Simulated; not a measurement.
Born–Oppenheimer molecular dynamics of C3H7FOSSi (14 atoms, charge 0, multiplicity 1). It goes on from the last frame of an earlier run, with new velocities.

Computed with an electronic-structure code, RKS PBE-D4/STO-3G.

- ensemble: NVT, Langevin thermostat
- time step: 4 fs
- steps asked: 40
- set temperature: 700 K
- friction: 0.02 /fs
- seed: 508490

First frame:

```xyz
14
Properties=species:S:1:pos:R:3
F -0.734 -1.608 1.396
C -0.036 -1.002 0.341
Si 1.859 -1.465 0.746
C -0.332 0.578 0.276
O -1.807 0.856 0.033
C -1.642 1.865 -1.021
S 0.243 1.594 -1.135
H -0.429 -1.498 -0.609
H 2.141 -1.396 2.163
H 2.828 -0.493 0.168
H 2.106 -2.751 0.135
H 0.007 1.145 1.249
H -1.999 2.917 -0.668
H -2.226 1.551 -1.918
```

Q: What does the run give?

A: The run went to its last step.

```yaml
steps_done: 40
time_covered: 160 fs
mean_temperature_over_the_second_half: 598966 K
spread_of_the_potential_energy_over_the_second_half: 345.7 meV per atom
mean_potential_energy_of_the_second_half_above_the_start: 4313.4 meV per atom
```

The temperature shot up to 1.5e+07 K, far beyond the bath's, so the integration failed: the time step of 4 fs is too long for the fastest motions that this run met, and the later frames carry no physical meaning.

Q: What happens to the structure?

A: Parted: C2–Si3 1.99 → 2.51 Å, C2–C4 1.61 → 12.33 Å, C2–H8 1.14 → 23.35 Å, Si3–H9 1.45 → 48.30 Å, Si3–H10 1.49 → 33.02 Å, Si3–H11 1.44 → 22.85 Å. Joined: Si3–S7 3.94 → 1.98 Å. It ends as C + C + CF + H + H + H + H + H + H + H + O + SSi. Pairs count as bonded within 1.25 times the sum of covalent radii (0.12 Å more for H–H). The details hang on the random start.

Q: How do temperature and energy run in time?

A: 
```
time (fs)     T (K)  potential energy less start (eV)
      0.0       650                             0.000
     12.0     10900                            15.596
     24.0   4401097                           127.493
     36.0  10646300                            53.381
     48.0   6597583                            53.111
     60.0   4083512                            54.650
     72.0   2534365                            56.689
     84.0   1577684                            56.269
     96.0    975967                            56.005
    108.0    614812                            54.158
    120.0    446835                            59.055
    132.0    275841                            64.730
    144.0    172390                            65.018
    156.0    108627                            65.266
```

The run took 8.4 min on 1 thread of Arm Neoverse V1, on a shared host, peak memory 0.086 GiB.
